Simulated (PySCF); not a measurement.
Compounds:
1. SMILES COc1ccnn1[SiH](C)C, C6H12N2OSi
2. `C=C/C=C/C`, C5H8
3. `C#C[Si@@](C)(N)C=O`, C4H7NOSi
4. SMILES C[C@@H]1CO[C@H]1C(N)=O, C5H9NO2
5. `C(OC(=C)[SiH3])C#N`, C4H7NOSi
6. `COC/C=N/C(C)=O`, C5H9NO2

PySCF 2.14 calculation with shielding tensors at PBE0/pcSseg-1 (GIAO) and structure optimised with GFN2-xTB; one averaged value for each set of equivalent atoms, single conformer, non-relativistic, no solvent.

Chemical shifts δ = σref − σ; TMS for ¹H (31.72 ppm), ¹³C (186.93 ppm), all at this level. Acid and N–H amide carbonyl carbons lie up to 10 ppm further downfield in solution (hydrogen bonding). Shifts are as computed. Against solution values, carbons near 30 ppm lie about +3 ppm off and those near 130 ppm about +5 ppm. Of 1211 compounds with measured shifts, 218 miss one by over three times the rms of a fit or turn the order of signals round; such compounds aren't used in these exercises. Groups on amide-type nitrogens are kept apart (slow C–N rotation). OH and NH positions are gas-phase values without hydrogen bonding to other molecules.

Q: Which show a ¹³C signal above 185 ppm?

A: 3 (247.0: carbonyl carbon).

Q: Which show a ¹³C signal between 160 and 185 ppm?

A: 1 (169.8: aromatic carbon bearing oxygen); 4 (175.0: amide carbonyl carbon); 5 (169.9: alkene carbon bearing oxygen); 6 (179.9, 164.3: amide carbonyl carbon, C=N carbon).

Q: Which show a ¹³C signal below 10 ppm?

A: 1 (-2.4: methyl carbon bonded to Si); 3 (-4.5: methyl carbon bonded to Si).

Q: Which give exactly 4 ¹³C signals?

A: 3 (δ 247.0, 103.5, 89.0, -4.5); 5 (δ 169.9, 119.6, 100.6, 53.6).

Time and hardware: 6 timed runs behind this (PBE0/pcSseg-1 NMR shielding; inputs of 13 to 22 atoms) needed 10 s to 2.5 min of wall time each (median 30 s), on one thread of various Arm Neoverse and Intel Xeon processors (where recorded). Some hosts were shared with other jobs, which can slow a run.
